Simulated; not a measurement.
Polarisability of neutral protactinium, [Rn] 5f2 6d1 7s2, at imaginary frequency. All-electron calculation, scalar-relativistic Kohn-Sham, LDA (Slater exchange, Perdew-Wang correlation), spin-polarised, spherical densities, finite nucleus; open shells are filled with parallel spins first (spin-orbit coupling, left out, can overturn this in heavy ions); Fermi nuclear charge, rms radius 5.6995 fm. Program: a radial shooting solver on a logarithmic mesh with Libxc functionals. Response by self-consistent Sternheimer equations with the Hartree and adiabatic LDA kernel, the relativistic mass of each level held fixed and spin-orbit coupling left out.

w (hartree),alpha1(iw) (bohr^3)
0.00266,153.6
0.0143,151.4
0.0360,141.3
0.0697,119.1
0.118,88.58
0.186,59.29
0.280,37.66
0.413,23.73
0.605,15.03
0.892,9.390
1.35,5.565
2.12,3.007
3.59,1.414
6.94,0.5148
17.5,0.1147

Static values: alpha1 = 153.7 bohr^3 (22.77 angstrom^3; uncoupled 380.7). C6 = 2625, triple-dipole C9 = 279700 atomic units. One-pole (London) frequency 4 C6 / (3 alpha1^2) = 0.148 hartree, against 0.102 for minus the highest occupied eigenvalue. Recommended static value: 154 bohr^3 (Schwerdtfeger and Nagle, 2023 table).

Time and hardware: the calculation behind this took 7 s of wall time on one thread (processor not recorded).
